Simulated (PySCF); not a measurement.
Ground-state electric properties of a mixed set of molecules.

All values: B3LYP/def2-SVPD (PySCF) at GFN2-xTB geometries, gas phase, one conformer each. Core orbitals are frozen in the response; Δα² is half the sum of the squared differences of the principal polarisabilities.

Task: Rank by HOMO energy, highest first.
A. `C=C1C[C@@H]([SiH2]Cl)[C@H]1F`
B. `F[C@@H]1C=CCC[Si@@H]1Cl`
C. `C=C1C[Si@@H](CCl)[C@H]1F`
D. `C([Si@H](N)F)(C(F)F)=C`

Result: B (-7.02 eV), C (-7.20 eV), A (-7.52 eV), D (-7.64 eV).

Task: Rank by dipole moment, lowest first.
A. `[CH2:1]=[C:2]1[CH2:3][C@@H:4]([SiH2:5][Cl:6])[C@H:7]1[F:8]` with C3–C4–Si5–Cl6 -74°, C1–C2–C3–C4 165°, C2–C3–C4–Si5 -104°, C3–C4–C7–F8 -128°, C1–C2–C7–C4 -165°
B. `[CH2:1]=[C:2]1[CH2:3][Si@@H:4]([CH2:5][Cl:6])[C@H:7]1[F:8]` with C3–Si4–C5–Cl6 -83°, C1–C2–C3–Si4 162°, C2–C3–Si4–C5 -98°, C3–Si4–C7–F8 -128°, C1–C2–C7–Si4 -162°
C. `[CH2:1]=[C:2]([CH:3]([F:4])[F:5])[Si@H:6]([NH2:7])[F:8]` with C1–C2–C3–F4 120°, C1–C2–Si6–N7 111°, C2–Si6–N7–H 50° and -166°
D. `[F:1][C@@H:2]1[CH:3]=[CH:4][CH2:5][CH2:6][Si@@H:7]1[Cl:8]` with F1–C2–C3–C4 -173°, C3–C4–C5–C6 58°, C4–C5–C6–Si7 -54°, C5–C6–Si7–Cl8 127°

Result: C (1.02 D), B (1.26 D), A (1.98 D), D (3.12 D).

All values together:

| SMILES | formula | μ (D) | HOMO (eV) | LUMO (eV) | α (Å³) | Δα (Å³) | electrons | α per electron (Å³) |
| --- | --- | --- | --- | --- | --- | --- | --- | --- |
| C=C1C[C@@H]([SiH2]Cl)[C@H]1F | C5H8ClFSi | 1.98 | -7.52 | -0.89 | 14.32 | 5.17 | 78 | 0.184 |
| C=C(C(F)F)[Si@H](N)F | C3H6F3NSi | 1.02 | -7.64 | -1.24 | 10.45 | 2.53 | 72 | 0.145 |
| C=C1C[Si@@H](CCl)[C@H]1F | C5H8ClFSi | 1.26 | -7.20 | -0.96 | 14.82 | 6.12 | 78 | 0.190 |
| F[C@@H]1C=CCC[Si@@H]1Cl | C5H8ClFSi | 3.12 | -7.02 | -0.38 | 13.94 | 2.97 | 78 | 0.179 |

Conformers: `[CH2:1]=[C:2]1[CH2:3][C@@H:4]([SiH2:5][Cl:6])[C@H:7]1[F:8]` with C3–C4–Si5–Cl6 -74°, C1–C2–C3–C4 165°, C2–C3–C4–Si5 -104°, C3–C4–C7–F8 -128°, C1–C2–C7–C4 -165°; `[CH2:1]=[C:2]([CH:3]([F:4])[F:5])[Si@H:6]([NH2:7])[F:8]` with C1–C2–C3–F4 120°, C1–C2–Si6–N7 111°, C2–Si6–N7–H 50° and -166°; `[CH2:1]=[C:2]1[CH2:3][Si@@H:4]([CH2:5][Cl:6])[C@H:7]1[F:8]` with C3–Si4–C5–Cl6 -83°, C1–C2–C3–Si4 162°, C2–C3–Si4–C5 -98°, C3–Si4–C7–F8 -128°, C1–C2–C7–Si4 -162°; `[F:1][C@@H:2]1[CH:3]=[CH:4][CH2:5][CH2:6][Si@@H:7]1[Cl:8]` with F1–C2–C3–C4 -173°, C3–C4–C5–C6 58°, C4–C5–C6–Si7 -54°, C5–C6–Si7–Cl8 127°.

Time and hardware: 4 timed runs behind this (TDDFT B3LYP/def2-SVPD; inputs of 14 to 16 atoms) needed 57 s to 3.1 min of wall time each, on one thread of various Arm Neoverse and Intel Xeon processors. The hosts were shared with other jobs, which can slow a run.
